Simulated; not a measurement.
The numbers below are computed, except where a source is named.
The protactinium ion Pa60+, configuration [Ar] 3d10 4s2 4p1. Code: a radial shooting solver on a logarithmic mesh with Libxc functionals. Model: Dirac Kohn-Sham, PBE, spin-unpolarised, spherical densities, finite nucleus; open shells are shared between the two j in proportion to 2j + 1; Fermi nuclear charge, rms radius 5.6995 fm.

Normalised radial functions P(r) = r R(r) (large component), r in bohr:

r           3p3/2
0.001124   0.0144
0.001598   0.0274
0.00229    0.0523
0.003256   0.0972
0.004668   0.1795
0.006637   0.3179
0.009513   0.5471
0.01353    0.8761
0.01939    1.2926
0.02757    1.6386
0.03951    1.6077
0.05618    0.8078
0.08053   -0.8418
0.1145    -2.4285
0.1641    -2.6881
0.2334    -1.5382
0.3345    -0.3973
0.4756    -0.0380
0.6817    -0.0008
0.9694    0.0000

3p3/2: eigenvalue -7476.1 eV, 1 radial node at r = 0.0681 bohr, <r> = 0.155 bohr, 90 % of the charge inside 0.231 bohr.

Cost: the run behind this took 0.08 s of wall time on one thread (processor not recorded).
